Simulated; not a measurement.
Results of a calculation; reference values are marked as such.
Numerical settings for neutral dubnium, [Rn] 5f14 6d3 7s2. Level of theory: scalar-relativistic Kohn-Sham, PBE, spin-polarised, spherical densities, point nucleus; open shells are filled with parallel spins first (spin-orbit coupling, left out, can overturn this in heavy ions) (a radial shooting solver on a logarithmic mesh with Libxc functionals). The defaults (mesh step 0.008 in ln r, mesh end at 40 bohr or more with all orbitals vanishing there, Anderson mixing 0.5 over 9 steps, residual threshold near 1e-9 with the energy settled to 1e-9 hartree or 1e-11 of itself, here a cap of 62 iterations) give E = -39519.664 hartree and 6d at -3.432 eV in 16 iterations. Run on one thread of a shared host, so times are rough (Arm Neoverse V2): 0.42 s of CPU time, 0.42 s wall, 16 iterations on 2728 mesh points. Changes against that run (0 stands for a change within the tolerance of the run):

| setting | iterations | converged | E (mhartree) | e(6d) (meV) | CPU (s) |
|---|---|---|---|---|---|
| mesh step in ln r 0.012 | 16 | yes | 0 | 0 | 0.29 |
| mesh step in ln r 0.05 | 16 | yes | +0.645 | -0.0176 | 0.08 |
| mesh step in ln r 0.003 | 16 | yes | 0 | 0 | 1.1 |
| mesh end (bohr) 12 | 16 | yes | +0.0597 | +6.75 | 0.41 |
| mesh end (bohr) 20 | 16 | yes | 0 | +0.00301 | 0.41 |
| residual threshold 0.1 | 11 | yes | 0 | -0.219 | 0.34 |
| residual threshold 1e-16 | 62 | no | 0 | 0 | 0.73 |
| mixing 1 | 14 | yes | 0 | 0 | 0.38 |
| linear mixing, mixing 0.8 | 62 | no | +1.74e+05 | +3.43e+03 | 3.2 |
| linear mixing, mixing 0.05 | 62 | no | -187 | -68.6 | 1.6 |
| mixing history 2 | 21 | yes | 0 | 0 | 0.51 |
| iteration cap 5 | 5 | no | +3.02 | -211 | 0.18 |

No run marked as converged misses the energy by more than 1 mhartree. A mesh that ends early acts as a hard wall.
